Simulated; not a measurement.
Reactions of CH8OSi2, SMILES `[SiH3]CO[SiH3]`.

Program: an electronic-structure code. Geometries: PBE0-D4/def2-TZVP. ΔE: electronic, gas phase. CCSD(T)/CBS adds triple-zeta CCSD(T) − MP2 to the extrapolated MP2 energy (def2 sets, frozen cores). This one scheme is used for every species. Functionals use def2-TZVPP. def2 core potentials past Kr. For Se, Sn outer-core shells are correlated without core-valence functions, which leaves a few kJ/mol of doubt a bond. Scalar relativity is left out up to krypton. Each species was taken in one conformer, which may not be the lowest.

```csv
reaction,CCSD(T)/CBS(def2) (kJ/mol)
`[SiH3]CO[SiH3]` + `F[CH2][SnH3]` → `F[CH]([SiH3])[SnH3]` + `CO[SiH3]`,-8
`[SiH3]CO[SiH3]` + `C=N` → `C=NC[SiH3]` + `O[SiH3]`,-49
`[SiH3]CO[SiH3]` + `[OH][Al]([F])[F]` → `[F][Al]([F])[O][SiH3]` + `CO[SiH3]`,-124
`[SiH3]CO[SiH3]` + CH₃OH → `OCCO[SiH3]` + SiH₄,-9
`[SiH3]CO[SiH3]` + H₂Se → `[SiH3]C[SeH]` + `O[SiH3]`,?
```

(1) Fill in the missing values. (Estimate.)

Largest T1 diagnostic: 0.013, for `F[CH]([SiH3])[SnH3]`.

## Answers

(1) The calculation gave: `[SiH3]CO[SiH3]` + H₂Se → `[SiH3]C[SeH]` + `O[SiH3]`: -66.0 kJ/mol.

Wall times of runs on species here (3 to 13 atoms): PBE0-D4/def2-TZVPP single point (14 runs), 0.45 to 4.8 s each; PBE0-D4/def2-TZVP vibrational analysis (13 runs), 4.5 s to 6.5 min each. They ran on 2 to 4 threads of various AMD EPYC, Arm Neoverse and Intel Xeon processors (where recorded). Some hosts were shared, and the program was a development build.
